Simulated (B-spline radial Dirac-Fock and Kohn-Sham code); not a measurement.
Z = 93 (neptunium), transition energy 271 keV. The computed values come from a radial B-spline solver: a Dirac-Hartree-Slater potential of the neutral atom with a Latter tail (no hole, which puts coefficients of high multipoles low close above an edge), finite nucleus with surface currents. Subshells that would emit electrons below 1 keV are left out.

Question: A pure transition shows α(K) = 0.0914, L1/L2 = 0.246 and L1/L3 = 0.617. What is its multipolarity?
A. E1
B. M4
C. M1
D. E3
E. M3
F. M2
G. E2
H. E4

Answer: G. For comparison, α(K), L1/L2, L1/L3 are E1 0.0399, 3.25, 5.08; E3 0.226, 0.139, 0.467; E4 0.558, 0.116, 0.443; M1 1.16, 7.65, 201; M2 3.51, 6.23, 10.7; M3 7.86, 4.58, 2.18; M4 17.1, 3.59, 0.918.
